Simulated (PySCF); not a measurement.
## Cost of excited-state runs on `C#C[P@@](=O)(O)CC(F)(F)F`, C$_{4}$H$_{4}$F$_{3}$O$_{2}$P

Geometry:
```
atom   x (Å)   y (Å)   z (Å)
  C1   3.171  -0.813   0.525
  C2   2.106  -0.260   0.498
  P3   0.567   0.616   0.560
  O4   0.301   1.401   1.760
  O5   0.594   1.479  -0.784
  C6  -0.638  -0.744   0.195
  C7  -2.009  -0.169   0.414
  F8  -2.108   1.065  -0.111
  F9  -2.980  -0.897  -0.166
 F10  -2.329  -0.070   1.702
 H11   4.099  -1.307   0.526
 H12   0.248   2.358  -0.612
 H13  -0.485  -1.586   0.870
 H14  -0.538  -1.072  -0.839
```

PySCF with density fitting, on 1 thread of an Intel Xeon Platinum 8488C, shared host. Command: `OMP_NUM_THREADS=1 python excited_run.py task.json out`

**Question.** How long does this run take, and how much memory?
- magnetisability and related constants, PBE0/pcSseg-1; usual settings

**Answer.** 
```csv
run,level,basis functions,wall time,peak memory (GiB)
magnetisability and related constants,PBE0/pcSseg-1,197,39 s,0.87
```
Times from a shared host are rough.
